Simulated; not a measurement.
Ionisation ladder of molybdenum, from Mo XXIII to Mo XLII. Each ion is in the ground configuration listed by NIST, and IE = E(next ion) - E(this ion), with E = 0 for the bare nucleus. Calculated with a radial shooting solver on a logarithmic mesh with Libxc functionals: scalar-relativistic Kohn-Sham, r2SCAN, spin-polarised, spherical densities, finite nucleus; open shells are filled with parallel spins first (spin-orbit coupling, left out, can overturn this in heavy ions); meta-GGA in the generalised Kohn-Sham scheme; Fermi nuclear charge, rms radius 4.4091 fm.

| species | configuration | E (hartree) | IE, Delta-SCF (eV) | -e(HOMO) (eV) | HOMO | <r> HOMO (bohr) | IE, NIST (eV) | kind | error (eV) |
|---|---|---|---|---|---|---|---|---|---|
| Mo XXIII | [Ar] 3d2 | -3763.05792 | 1016.4 | 985.62 | 3d up | 0.350 | 1019 | theory | -2.6 |
| Mo XXIV | [Ar] 3d1 | -3725.70649 | 1078.9 | 1047.7 | 3d up | 0.345 | 1082 | theory | -3.1 |
| Mo XXV | [Ar] | -3686.05801 | 1274.8 | 1246.9 | 3p | 0.378 | 1263 | semi-emp. | +11.8 |
| Mo XXVI | [Ne] 3s2 3p5 | -3639.21097 | 1331.0 | 1303.3 | 3p down | 0.374 | 1320 | semi-emp. | +11.4 |
| Mo XXVII | [Ne] 3s2 3p4 | -3590.29684 | 1386.3 | 1359.3 | 3p down | 0.371 | 1385 | semi-emp. | +1.2 |
| Mo XXVIII | [Ne] 3s2 3p3 | -3539.35051 | 1467.0 | 1437.8 | 3p up | 0.367 | 1462 | semi-emp. | +5.0 |
| Mo XXIX | [Ne] 3s2 3p2 | -3485.43875 | 1525.9 | 1496.8 | 3p up | 0.363 | 1537 | semi-emp. | -11.1 |
| Mo XXX | [Ne] 3s2 3p1 | -3429.36466 | 1583.7 | 1555.4 | 3p up | 0.360 | 1587 | semi-emp. | -3.3 |
| Mo XXXI | [Ne] 3s2 | -3371.16490 | 1725.8 | 1703.8 | 3s | 0.369 | 1730 | semi-emp. | -4.3 |
| Mo XXXII | [Ne] 3s1 | -3307.74303 | 1791.4 | 1769.2 | 3s up | 0.366 | 1790.9 | semi-emp. | +0.4 |
| Mo XXXIII | [Ne] | -3241.91167 | 4301.8 | 4220.5 | 2p | 0.131 | 4259 | semi-emp. | +42.8 |
| Mo XXXIV | [He] 2s2 2p5 | -3083.82235 | 4465.4 | 4384.9 | 2p down | 0.130 | 4430 | semi-emp. | +35.4 |
| Mo XXXV | [He] 2s2 2p4 | -2919.72018 | 4624.8 | 4547.2 | 2p down | 0.128 | 4618 | semi-emp. | +6.8 |
| Mo XXXVI | [He] 2s2 2p3 | -2749.76067 | 4866.8 | 4780.9 | 2p up | 0.126 | 4800 | semi-emp. | +66.8 |
| Mo XXXVII | [He] 2s2 2p2 | -2570.90811 | 5039.1 | 4954.1 | 2p up | 0.125 | 5084 | semi-emp. | -44.9 |
| Mo XXXVIII | [He] 2s2 2p1 | -2385.72429 | 5206.9 | 5124.9 | 2p up | 0.124 | 5287 | semi-emp. | -80.1 |
| Mo XXXIX | [He] 2s2 | -2194.37387 | 5545.3 | 5489.3 | 2s | 0.144 | 5548 | semi-emp. | -2.7 |
| Mo XL | [He] 2s1 | -1990.58967 | 5716.2 | 5659.7 | 2s up | 0.143 | 5713.2 | theory | +3.0 |
| Mo XLI | [He] | -1780.52164 | 23857 | 23616 | 1s | 0.0349 | 23810.7 | theory | +46.6 |
| Mo XLII | 1s1 | -903.78393 | 24593 | 24348 | 1s up | 0.0346 | 24572.2 | theory | +21.0 |

Reference values: NIST Atomic Spectra Database (exp. = measured, semi-emp. = semi-empirical, theory = theoretical value adopted there). Errors are taken from the NIST values before rounding. The ionisation energy per charge of the ion left behind rises most, in proportion, at Mo XLI ([He]), from 142.91 to 581.88 eV. Against the entries that are not theoretical the mean signed error is +0.1 % and the largest -1.5 %. Open shells are spherical and high-spin; term and fine-structure splittings are not resolved.

Time and hardware: 20 timed runs behind this needed 0.02 to 0.11 s of wall time each (median 0.08 s), on one thread (processor not recorded).
